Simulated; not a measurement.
Values are calculated unless marked as measured or tabulated.
Ac45+, configuration [Kr] 4d8 (the NIST ground configuration).

Code: a radial shooting solver on a logarithmic mesh with Libxc functionals. Model: scalar-relativistic Kohn-Sham, PBEsol, spin-polarised, spherical densities, finite nucleus; open shells are filled with parallel spins first (spin-orbit coupling, left out, can overturn this in heavy ions); Fermi nuclear charge, rms radius 5.6697 fm.

Energy parts (hartree):
total: -24360.7873
kinetic: 28450.9569
electron-nucleus: -57857.4591
Hartree: 5398.5205
exchange-correlation: -352.8056

Orbitals (lengths in bohr, moments of r in powers of bohr; r(90%) holds 90 % of the orbital's charge):
orbital	occ.	eigenvalue (hartree)	<r^2>	r(90%)
1s up	1	-4006.947	0.0002875	0.0265
1s down	1	-4006.944	0.0002874	0.0265
2s up	1	-802.2696	0.004312	0.0939
2s down	1	-802.1706	0.004312	0.0939
2p up	3	-686.4418	0.003791	0.0909
2p down	3	-686.3569	0.003791	0.0909
3s up	1	-256.2002	0.02722	0.226
3s down	1	-256.1455	0.02721	0.226
3p up	3	-223.5992	0.02866	0.235
3p down	3	-223.5393	0.02865	0.235
3d up	5	-194.2878	0.02367	0.220
3d down	5	-194.2024	0.02366	0.220
4s up	1	-112.3992	0.1120	0.447
4s down	1	-112.1842	0.1120	0.447
4p up	3	-100.6885	0.1238	0.472
4p down	3	-100.4781	0.1239	0.473
4d up	5	-89.14960	0.1249	0.481
4d down	3	-88.93750	0.1251	0.482

The highest occupied level is 4d down at -2420.1 eV. Summed over all electrons, <r^2> = 2.462 bohr^2, which gives a Langevin (diamagnetic) susceptibility term of -1.95 x 10^-6 cm^3/mol. Spin moment in Bohr magnetons: 2.

Time and hardware: the run behind this took 0.15 s of wall time on one thread (processor not recorded).
